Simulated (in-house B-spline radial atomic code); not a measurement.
Radial electron density of Po, [Xe] 4f14 5d10 6s2 6p4. Computed with a radial B-spline atomic code at the basis-set limit: scalar-relativistic (X2C) PBE0, spin-polarised, spherical fractional occupations, Fermi nucleus of rms radius 5.5628 fm.

Caution: exact exchange at fractional occupations of open shells leaves self-interaction of up to several eV.

One-electron X2C: radii and densities carry no picture-change correction, so inner-shell <1/r> comes out high (for 1s by about 2 % at Z = 33, 5 % at 54, 10 % at 75, 30 % at 118) and <r> low.

Columns: r (bohr), 4πr²n(r) (electrons per bohr), bar.

```
0.000238    3.775 #
0.000299    5.117 #
0.000375    6.878 ##
 0.00047    9.189 ###
 0.00059    12.24 ###
 0.00074    16.18 ####
0.000929    21.29 ######
 0.00117    27.89 ########
 0.00146     35.8 ##########
 0.00183    45.64 #############
  0.0023    57.48 ################
 0.00289    70.99 ####################
 0.00362    85.37 ########################
 0.00454    99.78 ############################
  0.0057    112.5 ###############################
 0.00715    121.3 ##################################
 0.00897    124.2 ##################################
  0.0113    120.4 #################################
  0.0141    112.3 ###############################
  0.0177    104.8 #############################
  0.0222    105.5 #############################
  0.0279    119.4 #################################
   0.035    142.3 #######################################
  0.0439    159.2 ############################################
  0.0551    155.4 ###########################################
  0.0691    135.3 #####################################
  0.0867    124.9 ###################################
   0.109    139.3 #######################################
   0.136      151 ##########################################
   0.171    127.2 ###################################
   0.215    91.68 #########################
    0.27    90.61 #########################
   0.338    103.1 ############################
   0.424    85.05 ########################
   0.532    50.29 ##############
   0.668    32.17 #########
   0.838    27.21 ########
    1.05    20.38 ######
    1.32    11.94 ###
    1.65    6.712 ##
    2.08     4.15 #
     2.6    2.637 #
    3.27    1.393 
     4.1   0.5662 
    5.14   0.1681 
    6.45  0.03438 
     8.1 0.004409 
    10.2 0.0003165
```

On this grid the curve has 4 maxima, near 0.00897, 0.0439, 0.136, 0.338 bohr.

The 6p down radial function P(r) = rR(r), positive near the nucleus:

```csv
r (bohr),P
0.00059,0.0006626
0.000929,0.001248
0.00146,0.00239
0.0023,0.004657
0.00362,0.009099
0.0057,0.0176
0.00897,0.03285
0.0141,0.05697
0.0222,0.08614
0.035,0.09809
0.0551,0.04775
0.0867,-0.07582
0.136,-0.1281
0.215,0.06513
0.338,0.1812
0.532,-0.1441
0.838,-0.2678
1.32,0.2356
2.08,0.6401
3.27,0.5303
5.14,0.2249
8.1,0.04549
```

Run time: the calculation behind this took 0.87 s on one thread (processor not recorded).
